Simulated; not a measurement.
Values are calculated unless marked as measured or tabulated.
Fm I, configuration [Rn] 5f12 7s2 (the NIST ground configuration).

Code: a radial shooting solver on a logarithmic mesh with Libxc functionals. Model: scalar-relativistic Kohn-Sham, LDA (Slater exchange, Perdew-Wang correlation), spin-polarised, spherical densities, finite nucleus; open shells are filled with parallel spins first (spin-orbit coupling, left out, can overturn this in heavy ions); Fermi nuclear charge, rms radius 5.89 fm (estimated from 0.836 A^(1/3) + 0.57 fm).

Energy parts (Ry):
| part | energy |
|---|---|
| total | -69352.3014 |
| kinetic | 84701.7395 |
| electron-nucleus | -178514.2147 |
| Hartree | 25528.1656 |
| exchange-correlation | -1067.9918 |

Orbitals (lengths in bohr, moments of r in powers of bohr; r(max) is where P^2 peaks):
orbital  occ.  eigenvalue (Ry)    r(max)
1s down     1        -10470.38  0.006927
1s up       1        -10470.38  0.006927
2s up       1        -2023.373   0.04228
2s down     1        -2023.372   0.04228
2p up       3        -1627.365   0.03708
2p down     3        -1627.363   0.03708
3s up       1        -524.0586    0.1204
3s down     1        -524.0384    0.1204
3p up       3        -416.1947    0.1253
3p down     3        -416.1734    0.1253
3d up       5        -334.1889    0.1029
3d down     5        -334.1714    0.1029
4s up       1        -139.6075    0.2670
4s down     1        -139.5926    0.2670
4p up       3        -104.4877    0.2896
4p down     3        -104.4739    0.2896
4d up       5        -73.27143    0.2920
4d down     5        -73.25612    0.2920
4f up       7        -41.67770    0.2494
4f down     7        -41.65652    0.2494
5s up       1        -32.07596    0.5428
5s down     1        -32.01425    0.5426
5p up       3        -20.77285    0.6082
5p down     3        -20.69744    0.6079
5d up       5        -10.07688    0.6782
5d down     5         -9.99220    0.6778
6s up       1         -4.45021     1.138
6s down     1         -4.37875     1.140
6p up       3         -1.87298     1.394
6p down     3         -1.82351     1.398
5f up       7         -0.41682    0.8255
5f down     5         -0.33886    0.8256
7s up       1         -0.31503     3.148
7s down     1         -0.30898     3.176

The highest occupied level is 7s down at -4.204 eV. The density falls to 0.001 e/bohr^3 at r = 4.99 bohr.

Run time: the run behind this needed 1.9 s on one thread (processor not recorded).
